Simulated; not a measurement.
Nudged elastic band run: GeH9NOSi2

input.yaml

```yaml
crystal:
  periodic: [false, false, false]
  atoms:
    - { symbol: "N", position_ang: [0.714127, 1.618369, 0.874432] }
    - { symbol: Ge, position_ang: [-0.124321, 0.057301, 0.338485] }
    - { symbol: O, position_ang: [-1.111811, -0.709816, 1.656312] }
    - { symbol: Si, position_ang: [-1.788842, 0.630212, -1.292532] }
    - { symbol: Si, position_ang: [1.639136, -1.441996, -0.342094] }
    - { symbol: H, position_ang: [0.096887, 2.347838, 1.229311] }
    - { symbol: H, position_ang: [1.49694, 1.511196, 1.517662] }
    - { symbol: H, position_ang: [-0.574893, -1.008901, 2.402795] }
    - { symbol: H, position_ang: [-2.692991, 1.685958, -0.747672] }
    - { symbol: H, position_ang: [-1.127483, 1.150057, -2.525052] }
    - { symbol: H, position_ang: [-2.594553, -0.573017, -1.647925] }
    - { symbol: H, position_ang: [1.07233, -2.775614, -0.697539] }
    - { symbol: H, position_ang: [2.607984, -1.623856, 0.782967] }
    - { symbol: H, position_ang: [2.374489, -0.896932, -1.52035] }
basis:
  gaussian: { orbitals: def2-SVP }
hamiltonian:
  xc: b3lyp
neb:
  order_check: false
  images: 7
  f_tol: 0.05
  max_iterations: 34
  initial_path: idpp
  final_atoms:
    - { symbol: "N", position_ang: [0.67431886, 1.46597042, 1.2250775] }
    - { symbol: Ge, position_ang: [-0.13695385, 0.0179934, 0.3965847] }
    - { symbol: O, position_ang: [-1.14133759, -0.77842064, 1.66752489] }
    - { symbol: Si, position_ang: [-1.7798832, 0.59245061, -1.27115731] }
    - { symbol: Si, position_ang: [1.63696252, -1.45326404, -0.33109223] }
    - { symbol: H, position_ang: [0.11621348, 2.31524757, 1.29354221] }
    - { symbol: H, position_ang: [1.6073293, 1.70847768, 0.89794122] }
    - { symbol: H, position_ang: [-0.67774685, -0.77610763, 2.51731599] }
    - { symbol: H, position_ang: [-2.73673199, 1.59935828, -0.72210428] }
    - { symbol: H, position_ang: [-1.09005136, 1.1921903, -2.45425113] }
    - { symbol: H, position_ang: [-2.53491486, -0.61353616, -1.71977102] }
    - { symbol: H, position_ang: [1.05747446, -2.69690329, -0.91850963] }
    - { symbol: H, position_ang: [2.51731202, -1.82336667, 0.81858718] }
    - { symbol: H, position_ang: [2.47500807, -0.77929082, -1.37088807] }
```

Command:

```bash
$ dft run input.yaml --threads 2 --pin off --max-ram 3072MiB --backend cpu --events-out ev --progress --plain --runs-dir out
```

Output, in part (warnings, iteration lines, the closing report on the highest movable image, with atoms numbered from 0):

```
NEB end point (image 0): max|allowed force component| = 7.121e-3 eV/Å (the criterion of neb.relax_end_points is 1.000e-2)
NEB end point (image 8): max|allowed force component| = 1.076e-2 eV/Å (the criterion of neb.relax_end_points is 1.000e-2)
NEB iter   1: max|band force component| = 5.566e-1 eV/Å  barrier→ = 0.0562 eV  barrier← = 0.0338 eV  Δτ_max = 0.0676 Å  (243 SCF iters)
NEB iter   2: max|band force component| = 3.055e-1 eV/Å  barrier→ = 0.0460 eV  barrier← = 0.0236 eV  CI = image 4  Δτ_max = 0.0428 Å  (177 SCF iters)
NEB iter   3: max|band force component| = 9.971e-2 eV/Å  barrier→ = 0.0429 eV  barrier← = 0.0205 eV  CI = image 4  Δτ_max = 0.0627 Å  (179 SCF iters)
NEB iter   4: max|band force component| = 6.758e-2 eV/Å  barrier→ = 0.0421 eV  barrier← = 0.0197 eV  CI = image 4  Δτ_max = 0.0240 Å  (175 SCF iters)
NEB iter   5: max|band force component| = 3.473e-2 eV/Å  barrier→ = 0.0418 eV  barrier← = 0.0194 eV  CI = image 4  Δτ_max = 0.0000 Å  (374 SCF iters)
Total energy: -75945.59409897 eV, -2790.9491053647 hartree
Atom 0 at     0.660643     1.540126     1.036740 Å, force    -0.014278    -0.017765    -0.004493 eV/Å
Atom 1 at    -0.137559     0.032533     0.366307 Å, force     0.008599     0.014540     0.006621 eV/Å
Atom 2 at    -1.139746    -0.760162     1.651551 Å, force    -0.003379    -0.002901     0.000988 eV/Å
Atom 3 at    -1.791261     0.587015    -1.286840 Å, force     0.002274    -0.003112    -0.002621 eV/Å
Atom 4 at     1.630366    -1.462938    -0.313208 Å, force     0.000836    -0.001295    -0.002143 eV/Å
Atom 5 at     0.169258     2.419444     1.151347 Å, force     0.004233    -0.001812    -0.000341 eV/Å
Atom 6 at     1.654648     1.610710     1.218743 Å, force    -0.000411    -0.001080    -0.000878 eV/Å
Atom 7 at    -0.678149    -0.774148     2.501791 Å, force     0.001690     0.003757    -0.001002 eV/Å
Atom 8 at    -2.714880     1.633415    -0.755808 Å, force     0.003158     0.001238     0.000042 eV/Å
Atom 9 at    -1.115171     1.121437    -2.507164 Å, force    -0.003542     0.001428     0.000215 eV/Å
Atom 10 at    -2.580454    -0.620256    -1.666213 Å, force    -0.002603     0.003055     0.000487 eV/Å
Atom 11 at     1.051691    -2.757901    -0.775661 Å, force     0.002206     0.001137     0.002421 eV/Å
Atom 12 at     2.549950    -1.731352     0.834922 Å, force     0.000987     0.003924    -0.001744 eV/Å
Atom 13 at     2.427665    -0.867123    -1.427709 Å, force     0.000230    -0.001115     0.002448 eV/Å
Dipole moment:     0.343753     0.291679     0.125354 e Å
```

The forces met the threshold. A vibrational analysis at the climbing image gives one clearly imaginary mode, 310i cm⁻¹: a first-order saddle point.

Final band (atoms are numbered from 1 in the order of the input):

| image | path coordinate (Å) | energy (kcal/mol) | height of N1 over the plane of its neighbours (Å) |
| --- | --- | --- | --- |
| 0 | 0.00 | 0.0 | 0.31 |
| 1 | 0.16 | 0.0 | 0.31 |
| 2 | 0.31 | 0.2 | 0.26 |
| 3 | 0.47 | 0.7 | 0.12 |
| 4 | 0.63 | 1.0 | -0.04 |
| 5 | 0.77 | 0.8 | -0.19 |
| 6 | 0.91 | 0.6 | -0.28 |
| 7 | 1.04 | 0.5 | -0.30 |
| 8 | 1.18 | 0.5 | -0.30 |

The run took 3 min on 2 threads of Arm Neoverse V2 (shared host), peak memory 0.4 GiB.
